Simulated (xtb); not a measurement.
xtb was given this input:
```
$ xtb mol.xyz --gfn 2 --etemp 10000 --json

# file mol.xyz
9

F      2.21885290     0.19334445    -1.14768293
Si     1.49242503     0.32186169     0.23964350
F      2.33834457    -0.41456129     1.33748724
F      1.39842636     1.84874384     0.60070824
O      0.05739792    -0.36176336     0.18858272
Si    -1.48267425    -0.38331814    -0.20760702
F     -1.71986274     0.17718168    -1.65679789
F     -2.32640504     0.48452724     0.79431689
F     -1.97554429    -1.87206957    -0.14549515
```

What does this run give for the HOMO-LUMO gap, total energy (a free energy at this electronic temperature), partial charges in atom order?


```
Property                                                                                                                                       Result
-----------------------------------------------------------  ----------------------------------------------------------------------------------------
HOMO-LUMO gap                                                                                                                                 9.98 eV
total energy (a free energy at this electronic temperature)                                                                               -36.4001 Eh
partial charges in atom order                                F1 -0.20, Si2 0.76, F3 -0.19, F4 -0.20, O5 -0.35, Si6 0.76, F7 -0.20, F8 -0.20, F9 -0.19
```
